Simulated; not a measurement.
The numbers below are computed, except where a source is named.
The nobelium ion No57+, configuration [Kr] 4d8 5d1 (not the ground configuration). Level of theory: scalar-relativistic Kohn-Sham, PBE, spin-polarised, spherical densities, finite nucleus; open shells are filled with parallel spins first (spin-orbit coupling, left out, can overturn this in heavy ions); Fermi nuclear charge, rms radius 5.9 fm (estimated from 0.836 A^(1/3) + 0.57 fm) (a radial shooting solver on a logarithmic mesh with Libxc functionals).

Radial electron density D(r) = 4 pi r^2 rho(r):

| r (bohr) | D(r) (e/bohr) | spin D(r) |
|---|---|---|
| 0.001759 | 70.76 | -0.000636 |
| 0.002272 | 89.56 | -0.000782 |
| 0.002935 | 109.8 | -0.000924 |
| 0.003791 | 129.3 | -0.00103 |
| 0.004897 | 144.8 | -0.00104 |
| 0.006275 | 152.6 | -0.000827 |
| 0.008106 | 151.0 | 0.000149 |
| 0.01047 | 141.6 | 0.00381 |
| 0.01353 | 132.7 | 0.0169 |
| 0.01747 | 137.0 | 0.0605 |
| 0.02257 | 161.5 | 0.193 |
| 0.02892 | 193.3 | 0.528 |
| 0.03736 | 206.7 | 1.30 |
| 0.04826 | 186.1 | 2.68 |
| 0.06234 | 163.0 | 4.30 |
| 0.08053 | 176.9 | 4.73 |
| 0.104 | 192.0 | 2.54 |
| 0.1344 | 145.3 | 0.0520 |
| 0.1722 | 88.65 | 2.76 |
| 0.2224 | 86.84 | 9.21 |
| 0.2873 | 79.66 | 9.45 |
| 0.3712 | 35.78 | 5.36 |
| 0.4794 | 9.052 | 3.93 |
| 0.6193 | 2.258 | 1.98 |
| 0.7936 | 0.3399 | 0.336 |
| 1.025 | 0.01245 | 0.0124 |

D(r) has 4 maxima, at r = 0.00685, 0.0362, 0.0999, 0.245 bohr, and minima at 0.0145, 0.0649, 0.194 bohr, inside which lie 1.80, 10.80, 29.18 electrons.

Timing: the calculation behind this took 0.2 s on one thread (processor not recorded).
